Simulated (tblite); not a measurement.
Method: GFN2-xTB as coded in tblite; computed harmonic values from a numerical Hessian at the method's own geometry, unscaled. Errors from tens to a few hundred cm⁻¹ against measured bands are possible. Modes of hydrogen on phosphorus and silicon can be 10 to 20 % off. One conformer each. Thermal functions are those of the rigid rotor and harmonic oscillator, without mixing of conformers.

Question: Order these by their heat capacity Cp at 500 K, highest first (J/(mol K)).
A. `[C@H](C1CCCC1)(C)[O-]`
B. `O[C@@H]1CCC12CC2`
C. `[H]/N=C/C[C@H]1OCC(=O)[SiH2]1`
D. `C1C[C@]2(F)[C@H](C)C[C@H]1CC2`
E. `FC(F)(F)[C@@H]1C[P@H](=S)[C@@H]1C=C`

Answer: D (276.4), E (271.2), C (238.8), A (233.5), B (195.1).

| SMILES | atoms | mass (u) | symmetry number | modes under 300 cm⁻¹ | ZPE (kJ/mol) | S translation (J/(mol K)) | S rotation | S vibration | S | Cp |
| --- | --- | --- | --- | --- | --- | --- | --- | --- | --- | --- |
| C[C@@H]1C[C@H]2CC[C@]1(F)CC2 | 25 | 142.12 | 1 | 5 | 586.5 | 181.4 | 128.0 | 183.8 | 493.2 | 276.4 |
| C=C[C@@H]1[C@H](C(F)(F)F)C[P@@H]1=S | 19 | 200.00 | 1 | 9 | 336.2 | 185.7 | 136.9 | 257.0 | 579.6 | 271.2 |
| [H]/N=C/C[C@H]1OCC(=O)[SiH2]1 | 18 | 143.04 | 1 | 6 | 346.1 | 181.5 | 129.1 | 192.2 | 502.7 | 238.8 |
| C[C@@H]([O-])C1CCCC1 | 21 | 113.10 | 1 | 6 | 480.4 | 178.6 | 124.8 | 174.0 | 477.4 | 233.5 |
| O[C@@H]1CCC12CC2 | 17 | 98.07 | 1 | 3 | 384.6 | 176.8 | 120.2 | 124.0 | 421.0 | 195.1 |

Entropies and Cp are for 500 K and 1 bar.

Timing: of two of the runs behind this (GFN2-xTB harmonic vibrations; inputs of 18 to 21 atoms), the shorter took 1.3 s of wall time and the longer 1.4 s, on one thread of Arm Neoverse N1 or Intel Xeon Platinum 8488C. The hosts were shared with other jobs.
